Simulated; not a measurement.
Results of a calculation; reference values are marked as such.
Neutral lawrencium inside a hard spherical wall (all orbitals vanish at R), configuration held at [Rn] 5f14 7s2 7p1 and not refilled when levels cross. Code: a radial shooting solver on a logarithmic mesh with Libxc functionals. Model: scalar-relativistic Kohn-Sham, PBE, spin-unpolarised, spherical densities, finite nucleus; Fermi nuclear charge, rms radius 5.95 fm (estimated from 0.836 A^(1/3) + 0.57 fm). Eigenvalues in eV, with the zero of energy where the potential of the charges vanishes at infinity; a dash marks a level that is unbound or too diffuse for the functional's potential to be trusted. A positive occupied level is held by the wall or, in an anion where self-interaction has pushed it up, behind a barrier. The pressure on the wall is -dE/dV.

R (bohr),E (hartree),kinetic (hartree),e(6p),e(5f),e(7s),"e(6d, empty)",e(7p),"e(6f, empty)",pressure (GPa)
free,-37491.9795,46604.339,-32.392,-14.380,-6.544,-2.971,-1.905,-,0
12,-37491.9779,46604.349,-32.267,-14.255,-6.443,-2.861,-1.792,2.712,0.0176
10,-37491.9732,46604.374,-32.051,-14.037,-6.279,-2.674,-1.557,3.903,0.105
7,-37491.9165,46604.657,-30.767,-12.729,-5.275,-1.533,0.226,8.283,2.54
6,-37491.8279,46605.064,-29.557,-11.480,-4.131,-0.371,2.314,11.713,8.99
5,-37491.5850,46606.075,-27.429,-9.237,-1.497,1.933,7.005,17.827,37.1
4,-37490.8197,46609.062,-23.431,-4.836,5.638,7.090,19.004,30.038,199
3.5,-37489.8225,46612.934,-19.705,-0.617,14.058,12.428,32.212,41.335,543
3,-37487.5941,46621.582,-12.911,6.941,31.271,22.466,57.298,60.485,1740
2,-37464.3828,46705.958,39.928,55.053,170.76,98.061,233.68,176.44,35800
1.5,-37395.3833,46938.642,173.46,143.38,477.97,271.94,589.69,390.57,286000

Time and hardware: 11 timed runs behind this needed 0.16 to 0.2 s of wall time each (median 0.18 s), on one thread (processor not recorded).
